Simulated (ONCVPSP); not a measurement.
Plane-wave convergence, ONCV potential for cobalt

| Property | Result |
| --- | --- |
| Element | cobalt (Co) |
| Generator | ONCVPSP 4.0.1 |
| Type | optimised norm-conserving Vanderbilt (ONCV) |
| Functional | PBE |
| Relativity | fully relativistic |
| Frozen core | [Ne] 3s2 |
| Valence charge | 15 |
| Reference configuration | 3p6 3d7 4s2 |
| Partial waves | 4s: rc 1.80 bohr, ncon 4, nbas 8, qcut 3.9 1/bohr, 2 projectors, debl 1.5 Ha; 3p: rc 0.75 bohr, ncon 4, nbas 8, qcut 11.2 1/bohr, 3 projectors, debl 1 Ha; 3d: rc 1.10 bohr, ncon 5, nbas 10, qcut 14.6 1/bohr, 3 projectors, debl 0.9 Ha |
| Local potential | polynomial inside 0.60 bohr (lpopt 4, dvloc0 2 Ha) |
| Core correction | Teter function, fcfact 5.75, rcfact 1.35 |

Open shells are filled in proportion to 2j + 1.

In the p channel the program set the typed energies aside and used -2.389, 0.250, 1.250 Ha (j = l + 1/2; the other j can differ).

**Question.** For each optimised wave give the share of its norm inside rc, the residual kinetic energy above qcut (Ha) and the cutoffs (Ha) for errors of 10, 1, 0.1 and 0.01 mHa per electron.

**Answer.**

```csv
wave,norm inside rc,residual KE,10 mHa,1 mHa,0.1 mHa,0.01 mHa
4s,0.150,2.2e-04,2.9,4.9,29.8,54.5
s projector 2,0.204,3.5e-03,6.4,9.8,57.4,74.5
3p j=3/2,0.467,1.2e-03,27.6,65.8,306.6,370.4
p projector 2 j=3/2,0.037,1.5e-04,20.9,29.6,70.9,425.1
p projector 3 j=3/2,0.029,1.3e-04,21.0,29.7,66.0,406.0
3p j=1/2,0.479,1.3e-03,28.0,66.1,309.8,372.2
p projector 2 j=1/2,0.037,1.5e-04,21.4,30.1,69.6,418.9
p projector 3 j=1/2,0.029,1.3e-04,21.5,30.2,65.7,389.6
3d j=5/2,0.627,6.6e-06,70.3,84.9,95.0,104.6
d projector 2 j=5/2,0.081,1.8e-06,59.3,76.6,90.0,100.0
d projector 3 j=5/2,0.056,3.3e-06,60.5,78.2,91.8,102.2
3d j=3/2,0.631,6.7e-06,70.5,85.0,95.1,104.6
d projector 2 j=3/2,0.080,1.8e-06,59.4,76.7,90.0,100.0
d projector 3 j=3/2,0.055,3.3e-06,60.6,78.3,91.9,102.2
```

The occupied waves need 85 Ha and 310 Ha for 1 and 0.1 mHa. Note: ghosts flagged at negative energy: s at -80.3 eV, p3/2 at -487.8 eV, p1/2 at -481.8 eV; GHOST(+) flagged for s at 317.7 eV. A true bound ghost makes a file unfit for plane-wave use. 1 of 4 tests not solved or not reliable.

The ONCVPSP run behind this took 8.1 s on one thread (processor not recorded).
